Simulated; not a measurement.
Reactions of H6OSiSn (`[SiH3][O][SnH3]`).

Program: an electronic-structure code. Geometries: PBE0-D4/def2-TZVP. ΔE: electronic, gas phase. CBS: MP2 limit from def2 TZ/QZ plus the TZ coupled-cluster correction, frozen cores. This one scheme is used for every species. DFT in def2-TZVPP. B3LYP here is the variant with VWN-RPA as its local correlation; programs differ in this. No spin–orbit coupling; open shells (•) take unrestricted orbitals. Elements past krypton have def2 core potentials. For Sn outer-core shells are correlated without core-valence functions, which leaves a few kJ/mol of doubt a bond. Each species was taken in one conformer, which may not be the lowest.

```json
{"reaction": "`[SiH3][O][SnH3]` + `N[SiH](O)F` → `N[SiH2][O][SnH3]` + `O[SiH2]F`", "HF/CBS(def2) (kJ/mol)": "14", "PBE0-D4 (kJ/mol)": "7", "CCSD/CBS(def2) (kJ/mol)": "7", "B3LYP-D4 (kJ/mol)": "7", "CCSD(T)/CBS(def2) (kJ/mol)": "6"}
{"reaction": "`[SiH3][O][SnH3]` + `OCF` → `FC[O][SnH3]` + `O[SiH3]`", "HF/CBS(def2) (kJ/mol)": "20", "PBE0-D4 (kJ/mol)": "12", "CCSD/CBS(def2) (kJ/mol)": "13", "B3LYP-D4 (kJ/mol)": "11", "CCSD(T)/CBS(def2) (kJ/mol)": "12"}
{"reaction": "`[SiH3][O][SnH3]` + `CO[Si](C)(N)O` → `CO[Si](N)(O)[SiH3]` + `C[O][SnH3]`", "HF/CBS(def2) (kJ/mol)": "240", "PBE0-D4 (kJ/mol)": "201", "CCSD/CBS(def2) (kJ/mol)": "225", "B3LYP-D4 (kJ/mol)": "210", "CCSD(T)/CBS(def2) (kJ/mol)": "221"}
{"reaction": "`[SiH3][O][SnH3]` + `[OH][Al]([OH])[O][SiH3]` → `[OH][Al]([O][SiH3])[O][SiH3]` + `[OH][SnH3]`", "HF/CBS(def2) (kJ/mol)": "-5", "PBE0-D4 (kJ/mol)": "-3", "CCSD/CBS(def2) (kJ/mol)": "-2", "B3LYP-D4 (kJ/mol)": "-4", "CCSD(T)/CBS(def2) (kJ/mol)": "-1"}
{"reaction": "`[SiH3][O][SnH3]` + `O[SiH](O)[SiH3]` → `O[SiH]([SiH3])O[SiH3]` + `[OH][SnH3]`", "HF/CBS(def2) (kJ/mol)": "7", "PBE0-D4 (kJ/mol)": "3", "CCSD/CBS(def2) (kJ/mol)": "5", "B3LYP-D4 (kJ/mol)": "2", "CCSD(T)/CBS(def2) (kJ/mol)": "5"}
{"reaction": "`[SiH3][O][SnH3]` + `N[SiH3]` → `[SiH3]N[SiH3]` + `[OH][SnH3]`", "HF/CBS(def2) (kJ/mol)": "64", "PBE0-D4 (kJ/mol)": "46", "CCSD/CBS(def2) (kJ/mol)": "53", "B3LYP-D4 (kJ/mol)": "51", "CCSD(T)/CBS(def2) (kJ/mol)": "51"}
{"reaction": "`[SiH3][O][SnH3]` + `N[SiH](N)O` → `N[SiH](N)O[SiH3]` + `[OH][SnH3]`", "HF/CBS(def2) (kJ/mol)": "2", "PBE0-D4 (kJ/mol)": "-1", "CCSD/CBS(def2) (kJ/mol)": "2", "B3LYP-D4 (kJ/mol)": "-2", "CCSD(T)/CBS(def2) (kJ/mol)": "1"}
{"reaction": "`[SiH3][O][SnH3]` + `F[C](F)F`• → `[SiH3][O][SnH2]`• + `FC(F)F`", "HF/CBS(def2) (kJ/mol)": "-118", "PBE0-D4 (kJ/mol)": "-138", "CCSD/CBS(def2) (kJ/mol)": "-140", "B3LYP-D4 (kJ/mol)": "-142", "CCSD(T)/CBS(def2) (kJ/mol)": "-141"}
{"reaction": "`[SiH3][O][SnH3]` + `F[SiH]([SiH3])C[SiH3]` → `F[SiH]([SiH3])[SiH3]` + `[SiH3]C[O][SnH3]`", "HF/CBS(def2) (kJ/mol)": "247", "PBE0-D4 (kJ/mol)": "214", "CCSD/CBS(def2) (kJ/mol)": "236", "B3LYP-D4 (kJ/mol)": "221", "CCSD(T)/CBS(def2) (kJ/mol)": "234"}
{"reaction": "`[SiH3][O][SnH3]` + `[SiH3]Cl` → `Cl[SiH2][SnH3]` + `O[SiH3]`", "HF/CBS(def2) (kJ/mol)": "34", "PBE0-D4 (kJ/mol)": "-4", "CCSD/CBS(def2) (kJ/mol)": "14", "B3LYP-D4 (kJ/mol)": "11", "CCSD(T)/CBS(def2) (kJ/mol)": "13"}
```

Largest T1 diagnostic: 0.016, for `[SiH3][O][SnH2]`•.

Wall-clock times of runs on species here (4 to 15 atoms): PBE0-D4/def2-TZVPP single point (27 runs), 0.6 to 10 s each on 2 to 8 threads, plus one NVIDIA H100 GPU for 4 of the runs; B3LYP-D4/def2-TZVPP single point (27 runs), 0.85 to 16 s each on 2 to 8 threads, plus one NVIDIA H100 GPU for 4 of the runs; CCSD(T)/def2-TZVPP single point (27 runs), 2.6 s to 5.3 min each on 2 to 8 threads, plus one NVIDIA H100 GPU for 9 of the runs; PBE0-D4/def2-TZVP relaxation (27 runs), 3.8 s to 2.5 min each on 2 to 8 threads, plus one NVIDIA H100 GPU for 7 of the runs; PBE0-D4/def2-TZVP vibrational analysis (20 runs), 11 s to 2.8 min each on 2 to 8 threads, plus one NVIDIA H100 GPU for 2 of the runs. They ran on various AMD EPYC, Arm Neoverse and Intel Xeon processors (where recorded). Some hosts and some GPUs were shared with other jobs. The program was a development build.
